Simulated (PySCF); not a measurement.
A mixed set of molecules. Theory: PySCF, TDDFT B3LYP/def2-SVPD, vertical, gas phase, core orbitals frozen in the response. Geometries: GFN2-xTB; one conformer of each isolated species. Triplets are in the Tamm–Dancoff approximation. 'Strongest' means the level of largest summed f among the lowest 8 singlets; it needn't be the same kind of state in each.

**Question.** Rank by computed energy of the strongest computed level, lowest first.
A. `N#CCC=C=O`
B. `ClCC#Cc1nccs1`
C. `C=CC(=O)C#N`
D. `COc1cccpc1`
E. `COC1=CC=PC=C1`
F. `C/C=P\c1ccco1`

**Answer.** F (4.22 eV), B (4.41 eV), E (4.85 eV), C (5.16 eV), D (5.82 eV), A (7.11 eV).

```tsv
SMILES	strongest (eV)	α (au)	S1 (eV)	f (strongest)	LUMO (eV)	S1 mainly
C/C=P\c1ccco1	4.22	104.9	4.22	0.35	-1.73	H→L (96%)
ClCC#Cc1nccs1	4.41	118.9	4.41	0.29	-2.00	H→L (87%)
COc1ccpcc1	4.85	101.2	4.54	0.23	-1.28	H→L+1 (74%)
C=CC(=O)C#N	5.16	55.7	3.47	0.21	-3.53	H→L (99%)
COc1cccpc1	5.82	99.6	4.44	0.36	-1.56	H→L (68%)
N#CCC=C=O	7.11	53.2	3.65	0.08	-2.00	H→L (99%)
```

H and L stand for HOMO and LUMO.

Time and hardware: 6 timed runs behind this (TDDFT B3LYP/def2-SVPD; inputs of 9 to 15 atoms) needed 12 to 80 s of wall time each (median 41 s), on one thread of Arm Neoverse N1 or Arm Neoverse V1 (where recorded). Some hosts were shared with other jobs.
